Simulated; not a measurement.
Species: the einsteinium ion Es10+. Configuration: [Hg] 5f7 6p2.

All-electron calculation, scalar-relativistic Kohn-Sham, PBE, spin-polarised, spherical densities, finite nucleus; open shells are filled with parallel spins first (spin-orbit coupling, left out, can overturn this in heavy ions); Fermi nuclear charge, rms radius 5.85 fm (estimated from 0.836 A^(1/3) + 0.57 fm). Program: a radial shooting solver on a logarithmic mesh with Libxc functionals.

Energy parts (eV):
| part | energy |
|---|---|
| total | -918873.99 |
| kinetic | 1116773.72 |
| electron-nucleus | -2344966.05 |
| Hartree | 323859.10 |
| exchange-correlation | -14540.76 |

Orbitals (lengths in bohr, moments of r in powers of bohr):
\begin{tabular}{lrrr}
orbital & occ. & eigenvalue (eV) & <1/r> \\ \hline
1s up & 1 & -139151.5 & 140.8 \\
1s down & 1 & -139151.4 & 140.8 \\
2s up & 1 & -26912.03 & 33.25 \\
2s down & 1 & -26911.92 & 33.26 \\
2p up & 3 & -21767.07 & 26.56 \\
2p down & 3 & -21766.92 & 26.56 \\
3s up & 1 & -7073.211 & 12.16 \\
3s down & 1 & -7071.877 & 12.17 \\
3p up & 3 & -5668.644 & 10.31 \\
3p down & 3 & -5667.222 & 10.31 \\
3d up & 5 & -4583.428 & 9.474 \\
3d down & 5 & -4582.290 & 9.475 \\
4s up & 1 & -1995.917 & 5.334 \\
4s down & 1 & -1995.007 & 5.332 \\
4p up & 3 & -1538.180 & 4.595 \\
4p down & 3 & -1537.400 & 4.595 \\
4d up & 5 & -1124.839 & 4.146 \\
4d down & 5 & -1123.962 & 4.146 \\
4f up & 7 & -704.5271 & 3.808 \\
4f down & 7 & -703.1960 & 3.809 \\
5s up & 1 & -581.3983 & 2.465 \\
5s down & 1 & -577.3031 & 2.475 \\
5p up & 3 & -434.6617 & 2.104 \\
5p down & 3 & -429.5572 & 2.115 \\
5d up & 5 & -292.5561 & 1.785 \\
5d down & 5 & -286.5553 & 1.796 \\
5f up & 7 & -158.6056 & 1.367 \\
5f down & 0 & -151.7598 & 1.374 \\
6s up & 1 & -205.6326 & 1.149 \\
6s down & 1 & -198.4579 & 1.143 \\
6p up & 2 & -162.4360 & 0.9719 \\
6p down & 0 & -156.0249 & 0.9573 \\
\end{tabular}

The highest occupied level is 5f up at -158.61 eV. Spin moment in Bohr magnetons: 9.

Time and hardware: the calculation behind this took 0.33 s of wall time on one thread (processor not recorded).
